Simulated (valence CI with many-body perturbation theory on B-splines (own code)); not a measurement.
## E1 transitions of Ds⁵⁺

Calculated by configuration interaction combined with many-body perturbation theory (CI+MBPT): five valence electrons over a frozen Dirac-Fock core [Rn] 5f14, a basis of 7 s, 7 p, 8 d, 6 f, 4 g, 1 h functions for each j, with the one-electron correlation potential Σ1, the two-electron term Σ2, the three-electron term Σ3, Breit, model QED; selected CI, second order for the rest, scaled by the run's own slope (own B-spline code, finite nucleus).

No measured spectrum was set against this ion. As an estimate, terms of the open shell hold to 2 to 4 % of their energy, and close levels can change places; different configurations can be misplaced against each other by 1,000 to 8,000 cm⁻¹. Among the levels kept, up to 1800 cm⁻¹ of a level comes from second order outside the variational space, and about a tenth of that is noise between levels of different J, which matters for small intervals.

Lines 301 to 350 of 556 in falling wavelength, among levels below 211140 cm⁻¹, chosen from the strongest by gf and those to the six lowest levels. Wavelengths and rates use the calculated energies, so an error of 2000 cm⁻¹ moves a line at 69.24 nm by 1.4 % and its rate by three times that or more. Electric multipoles are in the length gauge, E1 and E2 with the static RPA response of the core. Weak lines are less certain than strong ones. Lines between different terms over intervals too small for the method are left out, as are lines whose strength nearly cancels. Where a level lies close to another of its J and parity, the split of strength between their lines is uncertain. The highest levels of a list are the least certain.

Levels are named by their leading jj configuration (3d3/2^4 stands for four electrons in 3d with j = 3/2), which in mixed levels can hold well under half, so a name can repeat and another be missing. Letters in brackets count levels of one name in rising energy.

| λ vac (nm) | Upper | Lower | A (s⁻¹) | log gf | Branch % |
| --- | --- | --- | --- | --- | --- |
| 69.24 | (6d3/2^2 6d5/2^2 7p1/2) J=3/2 [e] | (6d3/2^3 6d5/2^2) J=3/2 [b] | 1.15e+09 | -0.48 | 45.9 |
| 69.19 | (6d3/2^2 6d5/2^2 7p1/2) J=7/2 [e] | (6d3/2^3 6d5/2^2) J=7/2 [b] | 4.83e+08 | -0.56 | 14.2 |
| 69.17 | (6d3/2 6d5/2^3 7p1/2) J=5/2 [c] | (6d3/2^2 6d5/2^3) J=7/2 [b] | 8.40e+08 | -0.44 | 10.5 |
| 69.05 | (6d3/2^3 6d5/2 7p3/2) J=7/2 [b] | (6d3/2^2 6d5/2^3) J=7/2 [b] | 2.45e+08 | -0.85 | 2.6 |
| 68.96 | (6d3/2^2 6d5/2^2 7p1/2) J=5/2 [e] | (6d3/2^3 6d5/2^2) J=5/2 [b] | 8.79e+08 | -0.42 | 22.7 |
| 68.93 | (6d3/2 6d5/2^3 7p1/2) J=1/2 [a] | (6d3/2^2 6d5/2^3) J=1/2 [a] | 9.06e+08 | -0.89 | 29.4 |
| 68.92 | (6d3/2^3 6d5/2 7p3/2) J=11/2 | (6d3/2^2 6d5/2^3) J=13/2 | 4.20e+08 | -0.44 | 5.8 |
| 68.84 | (6d3/2^3 6d5/2 7p1/2) J=5/2 [b] | (6d3/2^4 6d5/2) J=5/2 | 2.59e+09 | 0.04 | 70.0 |
| 68.82 | (6d3/2 6d5/2^3 7p1/2) J=9/2 [b] | (6d3/2^2 6d5/2^3) J=9/2 [a] | 6.90e+08 | -0.31 | 25.1 |
| 68.74 | (6d3/2^2 6d5/2^2 7p1/2) J=5/2 [b] | (6d3/2^3 6d5/2^2) J=5/2 [a] | 6.04e+08 | -0.59 | 42.5 |
| 68.70 | (6d3/2^2 6d5/2^2 7p1/2) J=7/2 [b] | (6d3/2^3 6d5/2^2) J=5/2 [a] | 1.04e+09 | -0.23 | 40.0 |
| 68.53 | (6d3/2 6d5/2^3 7p1/2) J=13/2 | (6d3/2^2 6d5/2^3) J=11/2 | 3.66e+08 | -0.44 | 15.2 |
| 68.52 | (6d3/2 6d5/2^3 7p1/2) J=7/2 [d] | (6d3/2^2 6d5/2^3) J=7/2 [c] | 4.11e+08 | -0.64 | 10.8 |
| 68.51 | (6d3/2^3 6d5/2 7p3/2) J=5/2 [b] | (6d3/2^2 6d5/2^3) J=5/2 [b] | 3.90e+08 | -0.78 | 5.3 |
| 68.50 | (6d3/2^3 6d5/2 7p3/2) J=9/2 [b] | (6d3/2^2 6d5/2^3) J=7/2 [b] | 2.38e+08 | -0.78 | 1.9 |
| 68.48 | (6d3/2^3 6d5/2 7p3/2) J=5/2 [c] | (6d3/2^3 6d5/2 7s) J=7/2 [a] | 2.97e+08 | -0.90 | 2.8 |
| 68.48 | (6d3/2^2 6d5/2 7s 7p1/2) J=9/2 [b] | (6d3/2^2 6d5/2^3) J=9/2 [b] | 1.14e+09 | -0.10 | 12.6 |
| 68.31 | (6d3/2^3 7s 7p1/2) J=3/2 [b] | (6d3/2^3 6d5/2^2) J=5/2 [b] | 6.33e+08 | -0.75 | 11.7 |
| 68.30 | (6d3/2 6d5/2^3 7p1/2) J=11/2 [b] | (6d3/2^2 6d5/2^3) J=11/2 | 9.40e+08 | -0.10 | 28.4 |
| 68.28 | (6d3/2^3 6d5/2 7p3/2) J=9/2 [b] | (6d3/2^3 6d5/2 7s) J=9/2 | 6.27e+08 | -0.36 | 4.9 |
| 68.25 | (6d3/2^3 7s 7p1/2) J=1/2 | (6d3/2^3 6d5/2^2) J=3/2 [a] | 3.68e+08 | -1.29 | 10.3 |
| 68.19 | (6d3/2 6d5/2^3 7p1/2) J=11/2 [c] | (6d3/2^3 6d5/2 7s) J=9/2 | 7.18e+08 | -0.22 | 18.9 |
| 68.13 | (6d3/2^2 6d5/2 7s 7p1/2) J=7/2 [c] | (6d3/2^3 6d5/2 7s) J=9/2 | 4.44e+08 | -0.61 | 7.3 |
| 68.07 | (6d3/2^3 6d5/2 7p3/2) J=9/2 [a] | (6d3/2^3 6d5/2 7s) J=7/2 [a] | 1.32e+09 | -0.04 | 31.6 |
| 67.92 | (6d3/2 6d5/2^3 7p1/2) J=7/2 [a] | (6d3/2^2 6d5/2^3) J=5/2 [a] | 3.00e+08 | -0.78 | 11.0 |
| 67.89 | (6d3/2 6d5/2^3 7p1/2) J=9/2 [c] | (6d3/2^2 6d5/2^3) J=9/2 [a] | 8.50e+08 | -0.23 | 31.1 |
| 67.87 | (6d3/2 6d5/2^3 7p1/2) J=1/2 [b] | (6d3/2^3 6d5/2 7s) J=3/2 [b] | 9.95e+08 | -0.86 | 18.1 |
| 67.84 | (6d3/2^3 6d5/2 7p3/2) J=3/2 [c] | (6d3/2^3 6d5/2 7s) J=3/2 [b] | 8.96e+08 | -0.61 | 11.5 |
| 67.82 | (6d3/2^2 6d5/2^2 7p1/2) J=3/2 [f] | (6d3/2^3 6d5/2^2) J=3/2 [b] | 8.47e+08 | -0.63 | 20.3 |
| 67.81 | (6d3/2^2 6d5/2^2 7p1/2) J=7/2 [d] | (6d3/2^3 6d5/2^2) J=7/2 [a] | 9.80e+08 | -0.27 | 28.9 |
| 67.76 | (6d3/2 6d5/2^3 7p1/2) J=7/2 [c] | (6d3/2^2 6d5/2^3) J=5/2 [b] | 3.59e+08 | -0.70 | 6.8 |
| 67.72 | (6d3/2^2 6d5/2 7s 7p1/2) J=7/2 [a] | (6d3/2^3 6d5/2^2) J=7/2 [b] | 4.02e+08 | -0.66 | 30.9 |
| 67.71 | (6d3/2^3 6d5/2 7p3/2) J=5/2 [d] | (6d3/2^2 6d5/2^3) J=7/2 [c] | 8.31e+08 | -0.47 | 9.4 |
| 67.69 | (6d3/2^3 6d5/2 7p3/2) J=5/2 [a] | (6d3/2^3 6d5/2 7s) J=3/2 [a] | 1.56e+09 | -0.19 | 28.4 |
| 67.64 | (6d3/2^3 6d5/2 7p3/2) J=5/2 [a] | (6d3/2^2 6d5/2^3) J=5/2 [a] | 2.93e+08 | -0.92 | 5.3 |
| 67.52 | (6d3/2^3 6d5/2 7p3/2) J=7/2 [b] | (6d3/2^3 6d5/2 7s) J=7/2 [a] | 2.14e+08 | -0.93 | 2.3 |
| 67.49 | (6d3/2 6d5/2^3 7p1/2) J=11/2 [b] | (6d3/2^2 6d5/2^3) J=9/2 [a] | 6.62e+08 | -0.27 | 20.0 |
| 67.43 | (6d3/2^2 6d5/2^2 7p1/2) J=5/2 [g] | (6d3/2^3 6d5/2^2) J=3/2 [b] | 5.51e+08 | -0.65 | 10.7 |
| 67.40 | (6d3/2^2 6d5/2 7s 7p1/2) J=3/2 [c] | (6d3/2^3 6d5/2 7s) J=1/2 | 7.36e+08 | -0.70 | 17.1 |
| 67.40 | (6d3/2 6d5/2^3 7p1/2) J=7/2 [d] | (6d3/2^2 6d5/2^3) J=5/2 [c] | 3.78e+08 | -0.69 | 10.0 |
| 67.35 | (6d3/2^3 6d5/2 7p3/2) J=3/2 [a] | (6d3/2^3 6d5/2 7s) J=3/2 [a] | 1.33e+09 | -0.44 | 13.4 |
| 67.35 | (6d3/2^3 6d5/2 7p3/2) J=5/2 [d] | (6d3/2^3 6d5/2 7s) J=3/2 [b] | 6.08e+08 | -0.61 | 6.9 |
| 67.31 | (6d3/2 6d5/2^3 7p1/2) J=11/2 [c] | (6d3/2^2 6d5/2^3) J=13/2 | 1.20e+09 | -0.01 | 31.6 |
| 67.28 | (6d3/2^2 6d5/2^2 7p1/2) J=3/2 [b] | (6d3/2^3 6d5/2^2) J=5/2 [a] | 1.29e+08 | -1.46 | 9.3 |
| 67.21 | (6d3/2^2 6d5/2^2 7p1/2) J=5/2 [c] | (6d3/2^3 6d5/2^2) J=5/2 [a] | 1.74e+09 | -0.15 | 50.5 |
| 67.16 | (6d3/2^3 6d5/2 7p3/2) J=1/2 [d] | (6d3/2^3 6d5/2 7s) J=1/2 | 7.90e+08 | -0.97 | 14.9 |
| 67.16 | (6d3/2^3 6d5/2 7p3/2) J=7/2 [a] | (6d3/2^3 6d5/2 7s) J=5/2 [a] | 1.96e+09 | 0.03 | 37.4 |
| 67.11 | (6d3/2 6d5/2^3 7p1/2) J=9/2 [c] | (6d3/2^2 6d5/2^3) J=7/2 [a] | 3.39e+08 | -0.64 | 12.4 |
| 67.09 | (6d3/2^3 6d5/2 7p3/2) J=3/2 [c] | (6d3/2^2 6d5/2^3) J=5/2 [c] | 5.93e+08 | -0.80 | 7.6 |
| 67.03 | (6d3/2^2 6d5/2 7s 7p1/2) J=9/2 [b] | (6d3/2^2 6d5/2^3) J=7/2 [b] | 1.08e+09 | -0.14 | 11.9 |

**Question.** How does gf follow from A for the line at 68.70 nm?

**Answer.** gf = 1.4992 × (2J+1)_upper × A / σ², with σ = 145566 cm⁻¹ and 2J+1 = 8: gf = 0.587.

The run behind this took 16 min of wall time on one thread of Intel Xeon at 2.3 GHz. The host was shared with other jobs.
